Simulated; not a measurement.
Spin states of [AlH2]+ ([AlH2+]). Each multiplicity (1, 3) was relaxed separately from this start (or a copy with other small noise):

```xyz
3

Al     0.0047    -0.0086    -0.0069
H      0.2413    -1.5182     0.0890
H     -0.2460     1.5268    -0.0821
```

Charge 1. Energies are electronic, without zero-point terms. Only these multiplicities were tried. The multiplicity alone is fixed; the spatial state is the one that the search reached.

Question: Which multiplicity is lowest with frozen-core CCSD(T)/cc-pVTZ (restricted for the singlet, unrestricted otherwise), and by how much?

Answer: Singlet < triplet. The singlet lies lowest; the triplet follows 69.8 kcal/mol above it.

| state | ΔE (kcal/mol) | <S²> of the reference | point group | bonding | Hessian |
|---|---|---|---|---|---|
| singlet | 0.0 | 0.00 | D∞h | same bonds, linear | minimum |
| triplet | 69.8 | 2.04 | C2v | same bonds, bent, 62°, with the ligands H···H only 1.78 Å apart | minimum |

- singlet: distances Al1–H2 1.552 Å, Al1–H3 1.552 Å; angles at Al1 180°.
- triplet: distances Al1–H2 1.724 Å, Al1–H3 1.724 Å; angles at Al1 62°.
